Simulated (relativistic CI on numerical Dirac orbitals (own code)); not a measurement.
# Md⁴⁺: 5f valence photoemission

Computed with this model: Dirac-Coulomb-Breit CI, separate exchange-only KLI orbitals for each configuration, QED by a radiative potential, valence Slater integrals scaled by 0.8, multiplet model of photoemission in the sudden approximation; configurations [Rn] 5f11 → [Rn] 5f10; 300 K; Lorentzian 0.14 eV and Gaussian 0.3 eV FWHM. Energies are those of the free ion, without screening or charge transfer. The energies are binding energies and can lie tens of eV above those of solids. S is read from ⟨S²⟩ = S(S + 1).

Field parameters in Wybourne normalisation; cubic f-shell fields have B⁴₄ = √(5/14) B⁴₀ and B⁶₄ = −√(7/2) B⁶₀. The field is a parameter set, without covalency.

Computed curve for C2v, B20 = -1060, B22 = 720, B40 = -2840, B42 = 1510, B44 = 1230, B60 = -2450, B62 = 840, B64 = 1630, B66 = 560 cm⁻¹, scaled to 100 at the maximum (points under 2 are left out and the grid is thinned):

```tsv
Energy (eV)	Intensity
55.7	2.5
55.9	4.9
56.1	16.6
56.3	68.0
56.5	100.0
56.7	39.7
56.9	9.5
57.1	4.3
57.3	3.4
57.5	4.2
57.7	10.8
57.9	31.7
58.1	40.3
58.3	48.3
58.5	47.9
58.7	26.0
58.9	18.8
59.1	27.5
59.3	43.7
59.5	56.6
59.6	49.6
59.8	40.3
60.0	32.8
60.2	56.4
60.4	69.7
60.6	38.4
60.8	36.5
61.0	54.9
61.2	30.2
61.4	9.7
61.6	5.1
61.8	5.4
62.0	5.5
62.2	3.6
62.4	2.4
62.6	3.3
62.8	3.2
63.8	2.0
64.0	2.2
64.2	2.1
```

The ground state has S = 1.41, and the centroid lies at 59.01 eV.
